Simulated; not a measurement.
Reaction (formal exchange of groups at a C–B bond): `CB(S)CCl` + `CSC=O` → `CSC(=O)CCl` + `CBS`

Computed with an electronic-structure code on PBE0-D4/def2-TZVP structures; ΔE is electronic, products minus reactants. CBS: MP2 limit from def2 TZ/QZ plus the TZ coupled-cluster correction, frozen cores. DFT in def2-TZVPP. One conformer a species, not always the lowest.

```json
{"level": "PBE0-D4", "ΔE (kJ/mol)": "34.6"}
{"level": "ωB97X-V", "ΔE (kJ/mol)": "30.8"}
{"level": "ωB97M-V", "ΔE (kJ/mol)": "33.1"}
{"level": "r2SCAN", "ΔE (kJ/mol)": "34.1"}
{"level": "MP2/def2-TZVPP", "ΔE (kJ/mol)": "31.6"}
{"level": "CCSD(T)/def2-TZVPP", "ΔE (kJ/mol)": "30.7"}
{"level": "MP2/def2-QZVPP", "ΔE (kJ/mol)": "32.7"}
{"level": "CCSD/CBS(def2)", "ΔE (kJ/mol)": "32.3"}
```

Q: What does CCSD(T)/CBS give? (Best estimate.)

A: Computed: +32.7 kJ/mol. The listed levels differ from it by 1.9, -1.9, 0.4, 1.4, -1.1, -2.0, 0.0, -0.4 kJ/mol.

Largest T1 diagnostic among the species: 0.016.

In def2-TZVPP, CCSD(T) changes the Hartree–Fock value by +7.1 kJ/mol (the triples alone add +0.3 kJ/mol) and MP2 changes it by +8.0 kJ/mol.

CCSD(T)/CBS has its own doubt, a few kJ/mol and more with outer-core shells, so smaller differences from it don't rank the levels.

Wall times of runs on species here (8 to 11 atoms): PBE0-D4/def2-TZVPP single point (4 runs), 2.2 to 10 s each; CCSD(T)/def2-TZVPP single point (4 runs), 24 s to 6 min each. They ran on 2 to 4 threads of various AMD EPYC and Arm Neoverse processors (where recorded). Some hosts were shared, so the times are rough. The program was a development build.
